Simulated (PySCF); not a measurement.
In(H)2(Cl)(SH2) (ClH₄InS), SMILES S.[Cl][InH2] (of its parts, which are bonded in the computed structure), neutral, multiplicity 1.

The structure is a stationary point at B3LYP-D3(BJ)/def2-SVP. The def2 effective core potentials stand for the cores of In; spin–orbit coupling is left out.

Computed with TDA-CAM-B3LYP/def2-SVPD (PySCF).

Vertical excitations. The molecule is in vacuum.

| state | energy (eV) | λ (nm) | f | main pairs |
|---|---|---|---|---|
| S1 | 6.01 | 206 | 0.001 | HOMO→LUMO 86 % |
| S2 | 6.42 | 193 | 0.040 | HOMO−1→LUMO 45 %, HOMO−1→LUMO+3 12 %, HOMO→LUMO+2 9 % |
| S3 | 6.44 | 192 | 0.048 | HOMO→LUMO+2 46 %, HOMO→LUMO+1 25 %, HOMO−1→LUMO 9 % |
| S4 | 6.60 | 188 | 0.005 | HOMO−1→LUMO+2 56 %, HOMO−1→LUMO 15 %, HOMO−1→LUMO+1 9 % |
| S5 | 6.79 | 183 | 0.035 | HOMO−1→LUMO+1 31 %, HOMO−1→LUMO 17 %, HOMO−1→LUMO+3 15 %, HOMO−4→LUMO+2 6 % |
| S6 | 6.98 | 178 | 0.065 | HOMO−2→LUMO 84 % |
| S7 | 7.00 | 177 | 0.015 | HOMO→LUMO+1 49 %, HOMO→LUMO+2 22 % |
| S8 | 7.02 | 177 | 0.077 | HOMO−1→LUMO+1 26 %, HOMO−3→LUMO 20 %, HOMO−1→LUMO+2 13 %, HOMO−1→LUMO+3 9 % |
| S9 | 7.06 | 176 | 0.007 | HOMO−3→LUMO 50 %, HOMO−4→LUMO 16 % |
| S10 | 7.33 | 169 | 0.017 | HOMO→LUMO+3 74 % |
| T1 | 5.63 | 220 | 0 | HOMO→LUMO+2 30 %, HOMO→LUMO 26 %, HOMO→LUMO+1 14 %, HOMO→LUMO+3 10 % |
| T2 | 5.76 | 215 | 0 | HOMO→LUMO 49 %, HOMO→LUMO+1 21 % |
| T3 | 5.99 | 207 | 0 | HOMO−1→LUMO 40 %, HOMO−4→LUMO 10 %, HOMO−1→LUMO+2 7 %, HOMO−1→LUMO+3 7 % |
| T4 | 6.23 | 199 | 0 | HOMO−1→LUMO+2 45 %, HOMO−1→LUMO 20 %, HOMO−1→LUMO+1 11 % |
Triplets are in the Tamm–Dancoff approximation.
